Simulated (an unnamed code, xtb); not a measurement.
PBE against PBE0 for Sn(Me)2Cl2 (SMILES [CH3][Sn]([CH3])([Cl])[Cl]), multiplicity 1. Each level is taken at its own relaxed geometries (xtb for GFN2-xTB; the unnamed code for the rest; where no basis is named, def2-TZVP with def2 ECPs; DFT functionals carry a dispersion term only where D3 is named).

The structure compared is the lowest at PBE0 among those that both levels reach and that pass the checks made (modes over 15 cm⁻¹, clear bonding, no singlet with degenerate open orbitals and, where defined, T1 under 0.022 for singlets or 0.03 for open shells and <S²> within 0.1 of the pure value). Its geometry at PBE0:

```xyz
11

C      1.7455    -0.7342    -0.2096
Sn    -0.0188     0.4297    -0.4040
C     -1.7150     0.0877     0.8255
Cl    -0.7275     0.2398    -2.6220
Cl     0.5970     2.6654    -0.1204
H      1.5145    -1.7820    -0.4005
H      2.1497    -0.6195     0.7960
H      2.4717    -0.3796    -0.9397
H     -1.4421     0.2269     1.8714
H     -2.0812    -0.9266     0.6682
H     -2.4878     0.8038     0.5495
```
Charge 0, spin multiplicity 1.

```json
[
 {"quantity": "Cs saddle (mode on H atoms) above the C2v minimum (kcal/mol)", "GFN2-xTB": "-", "PBE": "0.3", "PBE0": "0.3", "PBE − PBE0": "0.0"},
 {"quantity": "mean Cl–Sn bond (Å)", "GFN2-xTB": "2.332", "PBE": "2.362", "PBE0": "2.336", "PBE − PBE0": "+0.026"},
 {"quantity": "mean C–H bond (Å)", "GFN2-xTB": "1.083", "PBE": "1.096", "PBE0": "1.090", "PBE − PBE0": "+0.007"},
 {"quantity": "mean C–Sn bond (Å)", "GFN2-xTB": "2.214", "PBE": "2.147", "PBE0": "2.123", "PBE − PBE0": "+0.024"},
 {"quantity": "highest mode (cm⁻¹)", "GFN2-xTB": "3059", "PBE": "3105", "PBE0": "3181", "PBE − PBE0": "-77"},
 {"quantity": "harmonic zero-point energy (kcal/mol)", "GFN2-xTB": "44.74", "PBE": "45.43", "PBE0": "46.84", "PBE − PBE0": "-1.41"}
]
```

A dash: that level gave no like point that passes the checks.

Energy differences are electronic, without zero-point terms. The ab initio and DFT runs are restricted. Only some starts were tried; other isomers or loose complexes may lie lower. Modes are matched by rank, not by symmetry. 

PBE0 is itself an approximate functional, so these are differences between two approximations. Differences are taken before rounding.
Bonds are judged by distance (1.2 times the sum of covalent radii, 1.32 for bridging hydrogen, 1.5 where pieces are held stiffly; atoms across a flat four-ring of two O, N, S or halogen bridges, and doubly bridged s-block atoms, are not joined).
